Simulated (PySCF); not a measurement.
cesium atom (Cs), doublet (core potentials on Cs).

The PySCF input:
```python
from pyscf import gto, scf, dft

mol = gto.Mole()
mol.atom = '''
    Cs    0.00000000    0.00000000    0.00000000
'''
mol.basis = 'def2-svp'
mol.ecp = {'Cs': 'def2-svp'}
mol.spin = 1
mol.verbose = 3
mol.build()

mf = dft.ROKS(mol)
mf.xc = 'm062x'
mf.kernel()
```

Question: Estimate the number of basis functions that M062X/def2-SVP returns for this input.

Answer: 24
